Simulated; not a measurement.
```yaml
crystal:
  periodic: [false, false, false]
  atoms:
    - {symbol: C, position_ang: [1.365937, 0.516807, -0.524966]}
    - {symbol: C, position_ang: [0.619665, -0.090295, 0.647887]}
    - {symbol: C, position_ang: [0.798261, -1.600151, 0.708734]}
    - {symbol: N, position_ang: [-0.798806, 0.242085, 0.589133]}
    - {symbol: Ti, position_ang: [-1.923931, 0.955812, -0.666467]}
    - {symbol: Cl, position_ang: [-1.320126, 3.022237, -1.108071]}
    - {symbol: Cl, position_ang: [-1.779004, -0.253438, -2.496548]}
    - {symbol: Cl, position_ang: [-3.926544, 0.863087, 0.207904]}
    - {symbol: H, position_ang: [2.430431, 0.290700, -0.444047]}
    - {symbol: H, position_ang: [1.006836, 0.102864, -1.471232]}
    - {symbol: H, position_ang: [1.248503, 1.601223, -0.552348]}
    - {symbol: H, position_ang: [1.017913, 0.349544, 1.572632]}
    - {symbol: H, position_ang: [0.410722, -2.062371, -0.202238]}
    - {symbol: H, position_ang: [1.856490, -1.854114, 0.804635]}
    - {symbol: H, position_ang: [0.269441, -2.029472, 1.563210]}
    - {symbol: H, position_ang: [-1.298889, -0.077117, 1.415882]}
basis:
  gaussian: {orbitals: pcseg-2}
total_charge: 1
magnetization: {spin_polarized: false, initial_magnetization: 1}
hamiltonian: {xc: {name: r2SCAN0}, dispersion: d4}
```

```sh
$ dft run in.yaml --threads 5 --pin off --events-out ev --progress --plain --max-ram 66560MiB --backend cuda --devices 0, --max-vram 37GiB
```

It prints (some lines left out):

```
Functional definition: r2SCAN0
2390 factors; their error is unknown
mean field evaluation 1: about -65385.5803 eV, gradient 9.4e1 eV
mean field evaluation 2: about -64947.3603 eV, gradient 4.3e2 eV
mean field evaluation 4: about -65386.3416 eV, gradient 1.1e2 eV
mean field evaluation 8: about -65407.8985 eV, gradient 3.0e0 eV
mean field evaluation 16: about -65408.2053 eV, gradient 5.2e-1 eV
mean field -65408.20557979 eV, -2403.7072197832 hartree, gradient 2.3e-5 eV, S^2 0.750000; 1 other end points of the search recorded, 0 dependent functions left out
reference -65408.20559546 eV, -2403.7072203590 hartree; 53, 52 occupied and 337, 338 virtual orbitals, 2390 factors
Total energy: -65408.36844636 eV, -2403.7132050192 hartree
```

It took 16 s on 5 threads of an AMD EPYC 7R13 on a shared host and a share of an NVIDIA H100 80 GB, with 1.1 GiB of host memory at the peak.
